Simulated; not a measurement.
Start from `OC1(F)N[SiH2]1` and change one atom or group to get `FC1N[SiH2]1`.

PBE0-D4/def2-TZVP geometries, multiplicity 1. Each molecule was computed in one conformer, which needn't be the lowest.

```tsv
property	`OC1(F)N[SiH2]1`
size of the dipole moment (PBE/def2-TZVPP) / D	1.82
HOMO energy (PBE0/def2-TZVPP) / eV	-7.32
HOMO energy (ωB97M-V/def2-TZVPP) / eV	-9.57
HOMO energy (PBE/def2-TZVPP) / eV	-6.01
HOMO–LUMO gap (ωB97M-V/def2-TZVPP) / eV	10.66
HOMO–LUMO gap (B3LYP/def2-TZVPP) / eV	6.24
```

**Question.** What does the change do to each property? (Estimate.)

**Answer.** Computed: 
| property | `FC1N[SiH2]1` | shift |
| --- | --- | --- |
| size of the dipole moment (PBE/def2-TZVPP) / D | 2.39 | 0.57 |
| HOMO energy (PBE0/def2-TZVPP) / eV | -7.55 | -0.23 |
| HOMO energy (ωB97M-V/def2-TZVPP) / eV | -9.79 | -0.22 |
| HOMO energy (PBE/def2-TZVPP) / eV | -6.25 | -0.24 |
| HOMO–LUMO gap (ωB97M-V/def2-TZVPP) / eV | 11.04 | 0.38 |
| HOMO–LUMO gap (B3LYP/def2-TZVPP) / eV | 6.63 | 0.39 |

With PBE0 the HOMO falls by 0.23 eV and the LUMO rises by 0.15 eV, so the gap widens by about 0.38 eV. PBE moves the HOMO by -0.24 eV and ωB97M-V by -0.22 eV. The zero-point energy changes by -10.3 kJ/mol with -3 modes. Dipoles are sizes alone; their direction can turn.

B3LYP here is the variant with VWN-RPA as its local correlation; programs differ in this.

Positive LUMOs are unbound, so they and the gaps depend on the basis.

Wall-clock times of runs on species here (8 to 9 atoms): PBE0-D4/def2-TZVPP single point (2 runs), 3.7 s each; B97M-V/def2-TZVPP single point (2 runs), 9.5 to 12 s each; wB97M-V/def2-TZVPP single point (2 runs), 11 to 16 s each; PBE0-D4/def2-TZVP relaxation (2 runs), 71 to 73 s each; PBE0-D4/def2-TZVP vibrational analysis (2 runs), 98 s to 2.9 min each. They ran on 2 threads of Arm Neoverse V1. The hosts were shared, so the times are rough. The program was a development build.
